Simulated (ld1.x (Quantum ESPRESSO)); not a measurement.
Te: ultrasoft pseudisation with PBEsol, scalar-relativistic reference atom.

```
Element                 : tellurium
Generator               : ld1.x (Quantum ESPRESSO) 7.5
Type                    : ultrasoft
Functional              : PBEsol
Relativity              : scalar-relativistic
Frozen core             : [Kr]
Valence charge          : 16
Reference configuration : 4d10 5s2 5p3 (charge +1)
Partial waves           : 5s (bound): rcut 1.40, rcutus 1.70 bohr; 5s channel at 2.9 Ry: rcut 1.40, rcutus 1.70 bohr; 5p (bound): rcut 1.50, rcutus 1.70 bohr; 5p channel at -0.3 Ry: rcut 1.50, rcutus 1.70 bohr; 4d (bound): rcut 1.25, rcutus 1.75 bohr; 4d channel at -1.2 Ry: rcut 1.25, rcutus 1.75 bohr
Local potential         : all-electron potential smoothed inside 1.55 bohr (lloc = -1)
Core correction         : Bessel-smoothed model core, default radius (core density twice the valence density)
Augmentation charge     : built from norm-conserving waves at rcut, not smoothed further
```

All-electron outer shells of the reference configuration (PBEsol, scalar-relativistic, ld1.x):

| shell | level (eV) | outermost node (bohr) | outermost maximum (bohr) |
| --- | --- | --- | --- |
| 4p | -123.30 | 0.38 | 0.74 |
| 4d | -50.63 | 0.36 | 0.81 |
| 5s | -23.51 | 0.91 | 1.77 |
| 5p | -13.72 | 1.00 | 2.11 |

(1) Does the generator finish with these settings?

Results:

(1) No. ld1.x (Quantum ESPRESSO) 7.5 stopped with "chargeps: negative rho": the pseudo-density turned negative during the self-consistent test, most likely because a state had been found with a wrong node count and its wave set to zero before. Before that it printed "Warning: n=2, l=1 expected 0 nodes, found 1".

The run behind this lasted 0.6 s of wall time on one thread (processor not recorded).
